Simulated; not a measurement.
All-electron atom: Ac LXV in [Ar] 3d7.

Method: Dirac Kohn-Sham, LB94 model potential, spin-unpolarised, spherical densities, finite nucleus; open shells fill j = l - 1/2 first; Fermi nuclear charge, rms radius 5.6697 fm; computed with a radial shooting solver on a logarithmic mesh with Libxc functionals.

Energy parts (Ry):
part                    energy
kinetic             53832.1514
electron-nucleus  -102840.5011
Hartree              5966.5782
(The LB94 potential has no energy functional, so no total or exchange-correlation energy is given.)

Orbitals (lengths in bohr, moments of r in powers of bohr; r(90%) holds 90 % of the orbital's charge):
| orbital | occ. | eigenvalue (Ry) | <r^4> | <r^2> | r(90%) |
|---|---|---|---|---|---|
| 1s1/2 | 2 | -8198.967 | 2.322e-07 | 0.0002866 | 0.0264 |
| 2s1/2 | 2 | -1773.644 | 0.00003137 | 0.004208 | 0.0932 |
| 2p1/2 | 2 | -1724.632 | 0.00001801 | 0.002910 | 0.0809 |
| 2p3/2 | 4 | -1482.078 | 0.00003212 | 0.004055 | 0.0937 |
| 3s1/2 | 2 | -657.6396 | 0.0009947 | 0.02580 | 0.220 |
| 3p1/2 | 2 | -636.4786 | 0.0008307 | 0.02303 | 0.211 |
| 3p3/2 | 4 | -576.9086 | 0.001227 | 0.02830 | 0.233 |
| 3d3/2 | 4 | -544.7465 | 0.0007419 | 0.02088 | 0.206 |
| 3d5/2 | 3 | -531.9880 | 0.0008306 | 0.02227 | 0.212 |
| 4s1/2 | 0 | -337.8294 | 0.01238 | 0.09457 | 0.410 |
| 4p1/2 | 0 | -328.7266 | 0.01166 | 0.09098 | 0.405 |
| 4p3/2 | 0 | -306.4922 | 0.01544 | 0.1051 | 0.434 |

The highest occupied level is 3d5/2 at -7238.1 eV. The density falls to 0.001 e/bohr^3 at r = 0.51 bohr.

Run time: the calculation behind this took 0.08 s of wall time on one thread (processor not recorded).
